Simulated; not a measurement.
Born–Oppenheimer molecular dynamics of F$_{3}$GeHO (6 atoms, charge 0, multiplicity 1). It starts from a relaxed structure.

Theory: RKS PBE/def2-SVP.

```yaml
ensemble: NVE (velocity Verlet)
time_step: 1 fs
steps_asked: 100
starting_velocities_drawn_for: 50 K
seed: 245097
```

First frame:

```xyz
6
Properties=species:S:1:pos:R:3
Ge -0.017 -0.006 0.033
O 0.009 -0.026 1.788
H -0.869 -0.260 2.148
F 1.613 0.013 -0.524
F -0.816 1.384 -0.620
F -0.828 -1.388 -0.625
```

(1) What does the run give?

(2) What happens to the structure?

(3) How do temperature and energy run in time?

Answers

(1) The run went to its last step.

```yaml
steps_done: 100
time_covered: 100 fs
mean_temperature_over_the_second_half: 28 K
spread_of_the_potential_energy_over_the_second_half: 0.5 meV per atom
mean_potential_energy_of_the_second_half_above_the_start: 1.9 meV per atom
```

The conserved energy stayed within 0.056 meV per atom of its start (net change 0.025 meV per atom), so the integration is sound. Over the second half the temperature averaged 0.56 of the 50 K drawn at the start: a run that starts near a minimum puts about half its kinetic energy into the potential. A run of 0.1 ps of so small a system gives no equilibrium averages.

(2) The same pairs are bonded in the first frame and the last. Pairs count as bonded within 1.25 times the sum of covalent radii (0.12 Å more for H–H). Another seed would give other details.

(3) 
| time (fs) | T (K) | potential energy less start (eV) | conserved less start (meV/atom) |
| --- | --- | --- | --- |
| 0.0 | 50 | 0.000 | 0.00 |
| 5.0 | 38 | 0.007 | 0.02 |
| 10.0 | 21 | 0.015 | 0.04 |
| 15.0 | 22 | 0.015 | 0.05 |
| 20.0 | 30 | 0.011 | 0.04 |
| 25.0 | 22 | 0.015 | 0.03 |
| 30.0 | 12 | 0.020 | 0.02 |
| 35.0 | 12 | 0.020 | 0.01 |
| 40.0 | 16 | 0.017 | 0.01 |
| 45.0 | 20 | 0.016 | 0.03 |
| 50.0 | 24 | 0.014 | 0.05 |
| 55.0 | 26 | 0.013 | 0.05 |
| 60.0 | 25 | 0.013 | 0.04 |
| 65.0 | 31 | 0.010 | 0.02 |
| 70.0 | 40 | 0.005 | 0.01 |
| 75.0 | 39 | 0.006 | 0.01 |
| 80.0 | 27 | 0.012 | 0.03 |
| 85.0 | 20 | 0.016 | 0.05 |
| 90.0 | 25 | 0.013 | 0.05 |
| 95.0 | 24 | 0.013 | 0.04 |
| 100.0 | 19 | 0.016 | 0.03 |

Time of the run: 4 min on 1 thread of Arm Neoverse V1 (shared host), peak memory 0.12 GiB.
